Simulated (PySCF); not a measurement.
Molecule: SMILES S(C)[SiH2]NC(C)C, C4H13NSSi.

Geometry (Å), atoms numbered from 1 in this order:
```xyz
20

C     3.4276    0.2043   -0.3532
S     2.6874    1.4760    0.7178
Si    0.7265    1.5927   -0.1445
N     0.0027    0.0660    0.1145
C    -1.3246   -0.2805   -0.3496
C    -1.3992   -1.7833   -0.6105
C    -2.3991    0.1571    0.6454
H     3.5181    0.5936   -1.3624
H     2.8092   -0.6872   -0.3455
H     4.4100   -0.0171    0.0503
H     0.1510    2.7726    0.4950
H     0.8507    1.7657   -1.5897
H     0.2439   -0.4408    0.9563
H    -1.4757    0.2574   -1.2910
H    -2.3685   -2.0478   -1.0243
H    -0.6262   -2.0809   -1.3145
H    -1.2539   -2.3347    0.3167
H    -2.2622   -0.3538    1.5963
H    -2.3332    1.2289    0.8155
H    -3.3896   -0.0775    0.2647
```

Frames of a GFN2-xTB Langevin trajectory at 300 K; GIAO PBE0/pcSseg-1 shieldings in PySCF 2.14.0 with density-fitted response routines, gas phase, non-relativistic; equivalent atoms averaged within each frame.

Referencing at the same level of theory: TMS for ¹³C (σref 186.93) and ²⁹Si (σref 349.16) and ¹H (σref 31.72); ³³S (σref 503.73) vs CS2; NH3 for ¹⁵N (σref 267.73). The references are static minima.

Question: How do the shifts (ppm) fluctuate along the trajectory?

Answer: 
```
         time (fs)    C5  C6/C7    C1    S2    Si3    N4  H11/H12   H14  H8/H9/H10  H15/H16/H17/H18/H19/H20
optimised geometry  46.9   29.2  14.5  -180  -26.2  60.4     5.18  2.77       2.14                     1.16
               250  50.0   32.7  15.0  -176  -17.9  69.8     4.82  3.80       2.51                     1.55
               425  45.9   26.4  12.5  -187  -21.4  75.5     5.11  2.96       2.53                     0.93
               625  46.5   34.5  17.8  -194   -8.0  58.9     5.14  2.82       1.95                     1.12
               800  49.7   28.2  11.0  -203  -28.3  41.6     5.01  3.41       1.79                     1.62
              1000  51.7   30.2  15.8  -140  -27.3  65.7     6.13  3.12       1.42                     1.74
    mean of frames  48.8   30.4  14.4  -180  -20.6  62.3     5.24  3.22       2.04                     1.39
standard deviation   2.5    3.3   2.7    25    8.2  13.1     0.51  0.39       0.48                     0.35
```

5 frames give an uncertainty of the mean of about the standard deviation over 2.2 at best, since frames this close in time may not be independent; classical motion lacks zero-point vibration, and the reference would need the same averaging.

Timing: 6 timed runs behind this (PBE0/pcSseg-1 NMR shielding; inputs of 20 atoms) took 27 to 37 s of wall time each (median 28 s), on one thread of Arm Neoverse V1 or Intel Xeon Platinum 8488C. The hosts were shared with other jobs, which can slow a run.
